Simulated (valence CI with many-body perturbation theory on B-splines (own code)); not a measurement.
E1 line list for Cm¹⁴⁺

Method: configuration interaction combined with many-body perturbation theory (CI+MBPT): four valence electrons over a frozen Dirac-Fock core [Xe] 4f14 5d10, a basis of 8 s, 8 p, 9 d, 9 f, 6 g, 3 h, 2 i functions for each j, with the one-electron correlation potential Σ1 (screened to all orders), the two-electron term Σ2, the three-electron term Σ3, Breit, model QED; selected single and double excitations, second order for the rest, scaled by the run's own slope (own B-spline code, finite nucleus).

No measured levels were compared; by estimate terms of the open shell hold to a few per cent of their energy, and close levels can change places; configurations with another count of f electrons can be misplaced by thousands of cm⁻¹. Core correlation moves these levels by up to 30000 cm⁻¹, and in measured spectra 5 to 20 % of such shifts remained as error; rates that hang on mixing are uncertain with them.

Lines 1 to 50 of 232 in falling wavelength, among levels below 360540 cm⁻¹, chosen from the strongest by gf and those to the six lowest levels. Wavelengths and rates use the calculated energies, so an error of 3000 cm⁻¹ moves a line at 109.1 nm by 3.3 % and its rate by three times that or more. Electric multipoles are in the length gauge, E1 and E2 with the static RPA response of the core. Weak lines are less certain than strong ones. Lines between different terms over intervals too small for the method are left out, as are lines whose strength nearly cancels. Where a level lies close to another of its J and parity, the split of strength between their lines is uncertain. The highest levels of a list are the least certain.

Levels are named by their leading jj configuration (3d3/2^4 stands for four electrons in 3d with j = 3/2), which in mixed levels can hold well under half, so a name can repeat and another be missing. Letters in brackets count levels of one name in rising energy.

```
λ vac (nm)                           Upper                   Lower   A (s⁻¹)  log gf  Branch %
     109.1  (5f5/2 5f7/2 6s 6p1/2) J=6 [b]  (5f7/2 6s^2 6p3/2) J=5  1.93e+06   -2.35       0.2
     98.72      (5f5/2^2 6s 6p1/2) J=4 [b]  (5f5/2 6s^2 6p3/2) J=3  3.78e+06   -2.30       0.4
     87.85  (5f5/2 5f7/2 6s 6p1/2) J=6 [d]  (5f7/2 6s^2 6p3/2) J=5  3.57e+06   -2.27       0.2
     66.61          (5f5/2 6s 6p1/2^2) J=3      (5f5/2^2 6s^2) J=4  1.22e+04   -5.25       0.0
     65.89      (5f5/2^2 6s 6p1/2) J=3 [b]  (6s^2 6p1/2 6p3/2) J=2  1.79e+07   -2.09       1.0
     61.11  (5f5/2 5f7/2 6s 6p1/2) J=2 [a]  (6s^2 6p1/2 6p3/2) J=1  3.08e+07   -2.06       6.8
     60.26          (5f7/2 6s 6p1/2^2) J=4      (5f5/2^2 6s^2) J=4  5.24e+05   -3.59       0.0
     58.93  (5f5/2 5f7/2 6s 6p1/2) J=3 [c]  (6s^2 6p1/2 6p3/2) J=2  2.07e+07   -2.12       1.0
     58.12      (5f5/2^2 6s 6p1/2) J=2 [b]  (5f5/2 5f7/2 6s^2) J=1  2.87e+07   -2.14       1.7
     57.71      (5f5/2^2 6s 6p1/2) J=2 [a]  (5f5/2 5f7/2 6s^2) J=3  3.70e+07   -2.03      16.3
     56.80          (5f7/2 6s 6p1/2^2) J=3      (5f5/2^2 6s^2) J=4  8.68e+05   -3.53       0.0
     56.72  (5f5/2 5f7/2 6s 6p1/2) J=6 [b]  (5f5/2 5f7/2 6s^2) J=6  3.40e+07   -1.67       2.8
     56.50  (5f5/2 5f7/2 6s 6p1/2) J=3 [d]  (6s^2 6p1/2 6p3/2) J=2  2.81e+07   -2.03       1.2
     56.24      (5f5/2^2 6s 6p1/2) J=3 [b]      (5f7/2^2 6s^2) J=4  1.66e+07   -2.26       0.9
     56.20      (5f5/2^2 6s 6p1/2) J=1 [b]  (6s^2 6p1/2 6p3/2) J=1  7.74e+07   -1.96       4.1
     55.48  (5f5/2 5f7/2 6s 6p1/2) J=5 [a]      (5f7/2^2 6s^2) J=6  5.44e+07   -1.56       5.4
     55.34          (5f5/2^2 6s 6p1/2) J=5  (5f5/2 5f7/2 6s^2) J=5  7.39e+07   -1.43       7.1
     55.33  (5f5/2 5f7/2 6s 6p1/2) J=5 [c]  (5f5/2 5f7/2 6s^2) J=6  1.37e+07   -2.16       0.6
     55.07  (5f5/2 5f7/2 6s 6p1/2) J=3 [a]  (5f5/2 5f7/2 6s^2) J=4  4.75e+07   -1.82       7.8
     55.07      (5f5/2^2 6s 6p1/2) J=3 [b]  (5f5/2 5f7/2 6s^2) J=2  7.17e+07   -1.64       4.1
     54.99      (5f5/2^2 6s 6p1/2) J=4 [a]      (5f5/2^2 6s^2) J=4  3.17e+08   -0.89      86.9
     54.67      (5f5/2^2 6s 6p1/2) J=3 [a]  (5f5/2 5f7/2 6s^2) J=4  4.14e+07   -1.89       2.3
     54.29      (5f5/2^2 6s 6p1/2) J=2 [a]      (5f5/2^2 6s^2) J=2  1.09e+08   -1.62      48.1
     54.06  (5f5/2 5f7/2 6s 6p1/2) J=5 [b]      (5f7/2^2 6s^2) J=4  1.98e+07   -2.02       1.1
     54.03  (5f5/2 5f7/2 6s 6p1/2) J=5 [a]  (5f5/2 5f7/2 6s^2) J=4  2.10e+08   -1.00      20.8
     53.99  (5f5/2 5f7/2 6s 6p1/2) J=4 [a]  (5f5/2 5f7/2 6s^2) J=3  1.19e+08   -1.33       9.9
     53.83  (5f5/2 5f7/2 6s 6p1/2) J=2 [a]  (5f5/2 5f7/2 6s^2) J=2  6.29e+07   -1.86      14.0
     53.67  (5f5/2 5f7/2 6s 6p1/2) J=1 [a]  (5f5/2 5f7/2 6s^2) J=1  6.93e+07   -2.05      20.2
     53.44  (5f5/2 5f7/2 6s 6p1/2) J=1 [b]      (5f7/2^2 6s^2) J=2  7.15e+07   -2.04       2.4
     53.40      (5f5/2^2 6s 6p1/2) J=4 [b]  (5f5/2 5f7/2 6s^2) J=3  1.29e+08   -1.30      13.5
     53.34  (5f5/2 5f7/2 6s 6p1/2) J=3 [d]      (5f7/2^2 6s^2) J=2  1.55e+08   -1.33       6.9
     53.22  (5f5/2 5f7/2 6s 6p1/2) J=5 [c]      (5f7/2^2 6s^2) J=4  6.64e+07   -1.51       2.9
     53.10  (5f5/2 5f7/2 6s 6p1/2) J=6 [c]  (5f5/2 5f7/2 6s^2) J=6  1.41e+07   -2.11       2.7
     52.92  (5f5/2 5f7/2 6s 6p1/2) J=4 [c]      (5f7/2^2 6s^2) J=4  4.17e+07   -1.80       2.6
     52.88      (5f5/2^2 6s 6p1/2) J=2 [b]  (5f5/2 5f7/2 6s^2) J=3  1.98e+08   -1.38      11.4
     52.66  (5f5/2 5f7/2 6s 6p1/2) J=1 [a]      (5f5/2^2 6s^2) J=0  9.18e+07   -1.94      26.7
     52.44  (5f5/2 5f7/2 6s 6p1/2) J=3 [b]      (5f7/2^2 6s^2) J=4  9.48e+07   -1.56       4.3
     52.37  (5f5/2 5f7/2 6s 6p1/2) J=4 [a]  (5f5/2 5f7/2 6s^2) J=5  2.99e+08   -0.96      24.8
     52.33      (5f7/2^2 6s 6p1/2) J=2 [b]  (6s^2 6p1/2 6p3/2) J=1  1.31e+08   -1.57       9.1
     52.32          (5f5/2 6s 6p1/2^2) J=2  (5f7/2 6s^2 6p1/2) J=3  1.43e+06   -3.53       0.0
     52.24  (5f5/2 5f7/2 6s 6p1/2) J=1 [a]  (5f5/2 5f7/2 6s^2) J=2  1.37e+08   -1.78      39.8
     52.19  (5f5/2 5f7/2 6s 6p1/2) J=5 [a]  (5f5/2 5f7/2 6s^2) J=5  1.39e+08   -1.21      13.7
     51.89      (5f5/2^2 6s 6p1/2) J=3 [b]  (5f5/2 5f7/2 6s^2) J=4  7.20e+07   -1.69       4.1
     51.82      (5f5/2^2 6s 6p1/2) J=4 [b]  (5f5/2 5f7/2 6s^2) J=5  2.10e+07   -2.12       2.2
     51.79          (5f5/2 6s 6p1/2^2) J=3  (5f7/2 6s^2 6p1/2) J=4  1.12e+08   -1.50       3.3
     51.75      (5f5/2 5f7/2 6s 6p1/2) J=0  (6s^2 6p1/2 6p3/2) J=1  2.20e+08   -2.05      13.3
     51.73  (5f5/2 5f7/2 6s 6p1/2) J=3 [a]      (5f5/2^2 6s^2) J=2  3.83e+08   -0.97      63.2
     51.70  (5f5/2 5f7/2 6s 6p1/2) J=2 [b]  (5f5/2 5f7/2 6s^2) J=1  4.70e+07   -2.03       3.2
     51.67  (5f5/2 5f7/2 6s 6p1/2) J=6 [b]      (5f7/2^2 6s^2) J=6  4.20e+08   -0.66      35.1
     51.67      (5f5/2^2 6s 6p1/2) J=3 [b]  (5f5/2 5f7/2 6s^2) J=3  3.70e+08   -0.98      21.0
```

The run behind this took 7.3 min on one thread of Intel Xeon at 2.3 GHz. The host was shared with other jobs.
